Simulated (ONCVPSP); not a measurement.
## Plane-wave convergence, ONCV potential for actinium (Ac)

ONCVPSP 4.0.1 input, shortened (lines: element, Z, core and valence counts, functional; n l f; lmax; l rc ep ncon nbas qcut; lloc lpopt rc5 dvloc0; l nproj debl; icmod fcfact rcfact), LDA (Perdew-Wang 92), fully relativistic:

```
  Ac 89.00   13    5  -001012      upf
    1    0    2.00
    2    0    2.00
    2    1    6.00
    3    0    2.00
    3    1    6.00
    3    2   10.00
    4    0    2.00
    4    1    6.00
    4    2   10.00
    4    3   14.00
    5    0    2.00
    5    1    6.00
    5    2   10.00
    6    0    2.00
    6    1    6.00
    6    2    1.00
    7    0    1.75
    7    1    0.25
    3
    0    2.80    0.00    4    7    5.10
    1    2.50    0.00    5    9    4.60
    2    3.30    0.00    3    6    3.20
    3    3.60    0.04    4    8    3.60
    4    5    1.70    3.00
    0    2    0.70
    1    2    1.60
    2    2    1.80
    3    2    3.10
    0    0.00    0.00
```

Open shells are filled in proportion to 2j + 1.

In the f channel the program set the typed energies aside and used -0.006, 3.094 Ha (j = l + 1/2; the other j can differ).

For each optimised wave give the share of its norm inside rc, the residual kinetic energy above qcut (Ha) and the cutoffs (Ha) for errors of 10, 1, 0.1 and 0.01 mHa per electron.

```tsv
wave	norm inside rc	residual KE	10 mHa	1 mHa	0.1 mHa	0.01 mHa
6s	0.978	1.1e-07	5.1	7.5	9.1	10.6
7s	0.124	2.4e-07	4.2	7.3	9.4	10.9
6p j=3/2	0.775	1.8e-04	6.2	8.8	14.6	39.1
7p j=3/2	0.035	2.5e-05	1.9	6.6	9.3	12.7
6p j=1/2	0.878	1.9e-04	3.8	8.6	16.2	40.0
7p j=1/2	0.037	4.3e-05	2.6	4.5	9.6	16.7
6d j=5/2	0.500	1.2e-05	2.5	3.5	4.4	5.7
d projector 2 j=5/2	0.189	3.8e-04	3.8	4.7	6.4	12.4
6d j=3/2	0.553	2.8e-05	2.7	3.8	4.8	6.9
d projector 2 j=3/2	0.195	8.2e-04	4.0	5.1	8.6	14.6
f projector 1 j=7/2	0.858	3.1e-03	5.8	12.9	32.9	not reached
f projector 2 j=7/2	0.277	3.5e-02	16.5	26.2	33.6	50.1
f projector 1 j=5/2	0.893	3.4e-03	5.8	12.9	21.0	70.7
f projector 2 j=5/2	0.278	3.4e-02	16.3	26.2	33.5	49.7
```

The occupied waves need 8.8 Ha and 16 Ha for 1 and 0.1 mHa. The cutoffs count occupied waves only; projector 2 of the f channel, the hardest unoccupied one, needs 26 Ha at the loose tolerance. Note: no bound ghost flagged; GHOST(+) flagged for s at 57.8 eV.

Timing: the ONCVPSP run behind this took 14 s (wall time) on one thread (processor not recorded).
